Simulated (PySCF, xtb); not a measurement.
Si(H)(NHSiH3)2(Me) (CH12N2Si3), SMILES C[SiH](N[SiH3])N[SiH3].

GFN2-xTB (xtb) at its own geometry gives an orbital gap of 5.17 eV and a dipole moment of 0.63 D.

The structure is a stationary point at r2SCAN-D4/def2-SVP. One conformer was computed; it need not be the lowest.

### Question
What does PySCF with PBE/def2-TZVP give? (An estimate is asked for; the answer gives what the named calculation found.)

### Answer
gap 5.28 eV (levels -5.93 and -0.65 eV), dipole 1.08 D.
